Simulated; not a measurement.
An input meant for Sn₁₆PH₂₈ (charge 0, doublet).

```yaml
crystal:
  periodic: [true, true, true]
  atoms:
    - {symbol: P, position_ang: [-1.823242, -1.638174, -0.831338]}
    - {symbol: Sn, position_ang: [-1.634883, 1.552755, -4.056810]}
    - {symbol: Sn, position_ang: [1.577392, -1.504518, -3.871779]}
    - {symbol: Sn, position_ang: [-0.999348, 1.334898, 1.018273]}
    - {symbol: Sn, position_ang: [1.029472, -0.646401, 1.082683]}
    - {symbol: Sn, position_ang: [1.921108, 2.206175, -1.042282]}
    - {symbol: Sn, position_ang: [-1.780091, -1.509342, 4.290779]}
    - {symbol: Sn, position_ang: [1.783103, 1.590783, 4.794430]}
    - {symbol: Sn, position_ang: [-3.158007, -0.254384, -2.518783]}
    - {symbol: Sn, position_ang: [-3.105848, 0.322050, 2.615522]}
    - {symbol: Sn, position_ang: [-0.268753, -2.995343, -2.345803]}
    - {symbol: Sn, position_ang: [-0.063420, -2.845519, 2.509198]}
    - {symbol: Sn, position_ang: [0.080713, 0.035009, -5.690653]}
    - {symbol: Sn, position_ang: [-0.075087, 3.435503, -2.649598]}
    - {symbol: Sn, position_ang: [3.336241, 0.193793, -2.459631]}
    - {symbol: Sn, position_ang: [3.142465, 0.394460, 2.634775]}
    - {symbol: Sn, position_ang: [-0.077856, -0.113727, 6.057025]}
    - {symbol: H, position_ang: [-2.805796, 2.410496, -5.025671]}
    - {symbol: H, position_ang: [2.516730, -2.710209, -4.715032]}
    - {symbol: H, position_ang: [-2.812820, -2.687741, -0.765798]}
    - {symbol: H, position_ang: [-1.582346, 1.661855, -0.589224]}
    - {symbol: H, position_ang: [-0.412028, 2.849412, 1.652107]}
    - {symbol: H, position_ang: [1.502570, -1.183639, -0.509510]}
    - {symbol: H, position_ang: [3.064359, 3.456216, -0.565238]}
    - {symbol: H, position_ang: [-2.855028, -2.557420, 5.170431]}
    - {symbol: H, position_ang: [0.918822, 2.964752, 4.178999]}
    - {symbol: H, position_ang: [2.882434, 2.181916, 6.003021]}
    - {symbol: H, position_ang: [-4.009647, -1.333898, -3.586603]}
    - {symbol: H, position_ang: [-4.335365, 0.572044, -1.545057]}
    - {symbol: H, position_ang: [-4.301267, -0.461664, 1.630985]}
    - {symbol: H, position_ang: [-3.896934, 1.586640, 3.506979]}
    - {symbol: H, position_ang: [-1.244210, -3.959735, -3.420263]}
    - {symbol: H, position_ang: [0.541403, -4.075576, -1.250577]}
    - {symbol: H, position_ang: [-0.866827, -3.986364, 1.477342]}
    - {symbol: H, position_ang: [1.203103, -3.692768, 3.349243]}
    - {symbol: H, position_ang: [-0.806995, -0.974388, -6.789361]}
    - {symbol: H, position_ang: [1.112387, 1.065709, -6.633757]}
    - {symbol: H, position_ang: [0.621494, 4.501082, -3.844008]}
    - {symbol: H, position_ang: [-1.099301, 4.412182, -1.642202]}
    - {symbol: H, position_ang: [4.455515, 0.848751, -3.627544]}
    - {symbol: H, position_ang: [4.274113, -0.739240, -1.331609]}
    - {symbol: H, position_ang: [4.105312, 1.576276, 1.802064]}
    - {symbol: H, position_ang: [4.209978, -0.852305, 3.200181]}
    - {symbol: H, position_ang: [-1.021337, 0.833205, 7.167941]}
    - {symbol: H, position_ang: [0.800323, -1.275007, 7.005454]}
basis:
  gaussian: {orbitals: def2-mTZVPP, fitting: {mean_field: def2-universal-jkfit}}
magnetization: {spin_polarized: true, initial_magnetization: 1}
hamiltonian: {xc: {name: r2SCAN0}}
scf: {omitted_lower_state_checks: [starts]}
```

```sh
$ dft run in.yaml --threads 4 --pin off --events-out ev --progress --plain --max-ram 66560MiB --backend cuda --devices 0, --max-vram 37GiB
```

(1) Predict how the program answers.

Answers

(1) The program refused the input. The species is marked periodic without a cell.
```
Error: YAML parse error: error: line 2 column 3: crystal: missing field `lattice` (a structure is typed as `lattice` and `atoms`, a molecule's as `atoms` in Å alone, or read from a run's directory, `checkpoint`)
 --> <input>:2:3
  |
1 | crystal:
2 |   periodic: [true, true, true]
  |   ^ crystal: missing field `lattice` (a structure is typed as `lattice` and `atoms`, a molecule's as `atoms` in Å alone, or read from a run's directory, `checkpoint`)
3 |   atoms:
4 |     - {symbol: P, position_ang: [-1.823242, -1.638174, -0.831338]}
  |
```

Cost: the run behind this (45 atoms in its input) lasted 0.05 s of wall time on one NVIDIA H100 GPU, with 4 threads of AMD EPYC 7R13. The host and GPU were shared, and the program was a development build.
